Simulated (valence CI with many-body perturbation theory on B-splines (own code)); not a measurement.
## Energy levels of Fl XXXII

Level of theory: configuration interaction combined with many-body perturbation theory (CI+MBPT): five valence electrons over a frozen Dirac-Fock core [Xe] 4f14 5d10, radial functions for each j: 7 s, 7 p, 7 d, 7 f, 4 g, 2 h, with the one-electron correlation potential Σ1, the two-electron term Σ2, the three-electron term Σ3, Breit, model QED; selected CI, second order for the rest, scaled by the run's own slope (own B-spline code, finite nucleus).

No measured spectrum was set against this ion. As an estimate, large intervals hold to a few tenths of a per cent, small ones and those within an open d or f shell to about a per cent. Core correlation moves these levels by up to 29000 cm⁻¹, and in measured spectra 5 to 20 % of such shifts remained as error; rates that hang on mixing are uncertain with them. Among the levels kept, up to 380 cm⁻¹ of a level comes from second order outside the variational space, and about a tenth of that is noise between levels of different J, which matters for small intervals. The start configuration was taken from a lighter ion of the sequence.

Levels 1 to 45 of 55, with energies above the lowest level, (5f5/2^5) J=5/2. "Leading %" is the weight of the configuration and term that name the level; weights of strongly mixed levels are sums over their largest components and can fall short. In the jj column 3d3/2^4 stands for four electrons in 3d with j = 3/2. Lifetimes count E1, E2, E3, M1 and M2 decay at the calculated energies, and are blank where another channel may lead or the interval is too uncertain; long ones can be off by a factor of two.

| No. | Configuration | Term | J | E (cm⁻¹) | Leading % | Lifetime | Leading jj | Second component |
| --- | --- | --- | --- | --- | --- | --- | --- | --- |
| 1 | 5f5 | 4G° | 5/2 | 0.0 | 35 |  | 5f5/2^5 (94 %) | 20 % 5f5 2F° |
| 2 | 5f4 6s | 6I | 7/2 | 54552 | 48 | 1.29 ms | 5f5/2^4 6s (89 %) | 36 % 5f4 6s 4H |
| 3 | 5f5 | 6H° | 7/2 | 59685 | 43 | 115 μs | 5f5/2^4 5f7/2 (95 %) | 36 % 5f5 4G° |
| 4 | 5f5 | 6H° | 5/2 | 65018 | 32 | 134 μs | 5f5/2^4 5f7/2 (92 %) | 15 % 5f5 4D° |
| 5 | 5f5 | 4F° | 3/2 | 68365 | 36 | 223 μs | 5f5/2^4 5f7/2 (96 %) | 33 % 5f5 6F° |
| 6 | 5f4 6s | 6I | 9/2 | 68691 | 24 | 10.5 ms | 5f5/2^4 6s (90 %) | 22 % 5f4 6s 4H |
| 7 | 5f5 | 6F° | 1/2 | 75495 | 40 | 45.6 ms | 5f5/2^4 5f7/2 (91 %) | 35 % 5f5 4D° |
| 8 | 5f4 6s | 4F | 3/2 | 80380 | 42 | 17.7 μs | 5f5/2^4 6s (95 %) | 18 % 5f4 6s 6G |
| 9 | 5f5 | 6H° | 9/2 | 81757 | 27 | 3.06 ms | 5f5/2^4 5f7/2 (87 %) | 19 % 5f5 2H° |
| 10 | 5f5 | 2L° | 15/2 | 82097 | 28 |  | 5f5/2^4 5f7/2 (97 %) | 22 % 5f5 2K° |
| 11 | 5f4 6s | 4F | 5/2 | 85540 | 23 | 25.7 μs | 5f5/2^4 6s (94 %) | 16 % 5f4 6s 4D |
| 12 | 5f5 | 4I° | 11/2 | 87884 | 21 | 58.8 ms | 5f5/2^4 5f7/2 (91 %) | 18 % 5f5 4K° |
| 13 | 5f5 | 4L° | 13/2 | 91162 | 21 | 129 ms | 5f5/2^4 5f7/2 (91 %) | 20 % 5f5 2K° |
| 14 | 5f5 | 6F° | 7/2 | 93947 | 21 | 871 μs | 5f5/2^4 5f7/2 (79 %) | 16 % 5f5 4F° |
| 15 | 5f5 | 4G° | 9/2 | 104240 | 17 | 1.05 ms | 5f5/2^4 5f7/2 (82 %) | 17 % 5f5 2G° |
| 16 | 5f5 | 4P° | 5/2 | 110610 | 19 | 432 μs | 5f5/2^4 5f7/2 (83 %) | 16 % 5f5 2D° |
| 17 | 5f5 | 4G° | 11/2 | 115930 | 24 | 4.02 ms | 5f5/2^4 5f7/2 (81 %) | 22 % 5f5 2H° |
| 18 | 5f5 | 4P° | 3/2 | 119610 | 27 | 2.38 ms | 5f5/2^4 5f7/2 (91 %) | 18 % 5f5 2P° |
| 19 | 5f4 6s | 6I | 11/2 | 122410 | 60 | 129 μs | 5f5/2^3 5f7/2 6s (90 %) | 18 % 5f4 6s 4H |
| 20 | 5f4 6s | 6I | 9/2 | 123480 | 53 | 82.8 μs | 5f5/2^3 5f7/2 6s (84 %) | 12 % 5f4 6s 2H |
| 21 | 5f4 6s | 4P | 1/2 | 128790 | 45 | 2.20 ms | 5f5/2^4 6s (90 %) | 29 % 5f4 6s 6D |
| 22 | 5f4 6s | 6F | 1/2 | 130980 | 65 | 178 μs | 5f5/2^3 5f7/2 6s (95 %) | 30 % 5f4 6s 4D |
| 23 | 5f4 6s | 4G | 7/2 | 133320 | 26 | 48.0 μs | 5f5/2^3 5f7/2 6s (89 %) | 24 % 5f4 6s 6I |
| 24 | 5f5 | 6H° | 9/2 | 134840 | 32 | 54.8 μs | 5f5/2^3 5f7/2^2 (86 %) | 21 % 5f5 4I° |
| 25 | 5f4 6s | 6F | 3/2 | 137120 | 36 | 10.5 μs | 5f5/2^3 5f7/2 6s (95 %) | 25 % 5f4 6s 6G |
| 26 | 5f5 | 6F° | 5/2 | 137380 | 32 | 43.6 μs | 5f5/2^3 5f7/2^2 (92 %) | 24 % 5f5 6H° |
| 27 | 5f4 6s | 6G | 5/2 | 140170 | 40 | 35.3 μs | 5f5/2^3 5f7/2 6s (96 %) | 27 % 5f4 6s 4G |
| 28 | 5f4 6s | 4K | 13/2 | 140230 | 34 | 202 μs | 5f5/2^3 5f7/2 6s (87 %) | 31 % 5f4 6s 6I |
| 29 | 5f5 | 4F° | 3/2 | 142690 | 48 | 63.8 μs | 5f5/2^3 5f7/2^2 (94 %) | 32 % 5f5 6F° |
| 30 | 5f5 | 6H° | 11/2 | 143530 | 41 | 114 μs | 5f5/2^3 5f7/2^2 (85 %) | 27 % 5f5 4K° |
| 31 | 5f5 | 4M° | 15/2 | 143640 | 34 | 130 μs | 5f5/2^3 5f7/2^2 (96 %) | 31 % 5f5 4I° |
| 32 | 5f4 6s | 4I | 9/2 | 144480 | 42 | 55.1 μs | 5f5/2^3 5f7/2 6s (98 %) | 14 % 5f4 6s 4G |
| 33 | 5f5 | 2G° | 7/2 | 144990 | 23 | 67.1 μs | 5f5/2^3 5f7/2^2 (82 %) | 21 % 5f5 6F° |
| 34 | 5f5 | 2P° | 1/2 | 145760 | 53 | 65.6 μs | 5f5/2^3 5f7/2^2 (90 %) | 40 % 5f5 6F° |
| 35 | 5f4 6s | 4K | 15/2 | 146460 | 30 | 148 μs | 5f5/2^3 5f7/2 6s (92 %) | 23 % 5f4 6s 4L |
| 36 | 5f4 6s | 6F | 7/2 | 146610 | 34 | 21.7 μs | 5f5/2^3 5f7/2 6s (93 %) | 26 % 5f4 6s 4F |
| 37 | 5f5 | 6H° | 13/2 | 147010 | 33 | 143 μs | 5f5/2^3 5f7/2^2 (89 %) | 32 % 5f5 4L° |
| 38 | 5f4 6s | 4P | 5/2 | 148940 | 26 | 36.7 μs | 5f5/2^3 5f7/2 6s (93 %) | 22 % 5f4 6s 6S |
| 39 | 5f4 6s | 4K | 11/2 | 149150 | 45 | 49.7 μs | 5f5/2^3 5f7/2 6s (94 %) | 28 % 5f4 6s 4I |
| 40 | 5f3 6s2 | 4I° | 9/2 | 150220 | 53 | 147 μs | 5f5/2^3 6s^2 (87 %) | 29 % 5f3 6s2 2H° |
| 41 | 5f5 | 4M° | 17/2 | 151580 | 53 | 164 μs | 5f5/2^3 5f7/2^2 (99 %) | 20 % 5f5 4L° |
| 42 | 5f4 6s | 2L | 17/2 | 153550 | 27 | 1.81 ms | 5f5/2^3 5f7/2 6s (93 %) | 26 % 5f4 6s 4K |
| 43 | 5f5 | 4G° | 7/2 | 154550 | 22 | 102 μs | 5f5/2^3 5f7/2^2 (61 %) | 15 % 5f5 4F° |
| 44 | 5f5 | 2D° | 5/2 | 155320 | 17 | 38.9 μs | 5f5/2^3 5f7/2^2 (81 %) | 15 % 5f5 4P° |
| 45 | 5f4 6s | 4L | 13/2 | 157050 | 35 | 40.8 μs | 5f5/2^3 5f7/2 6s (92 %) | 32 % 5f4 6s 2K |

Where two levels of one J and parity lie close, their mixing, g and order are uncertain.

The ionisation energy to 5f4 5I_4 of the next ion comes out as 891.42 eV. All 55 levels together are meant to be complete up to 163430 cm⁻¹.

Run time: the calculation behind this took 26 min of wall time on one thread of Intel Xeon at 2.3 GHz. The host was shared with other jobs, which can slow a run.
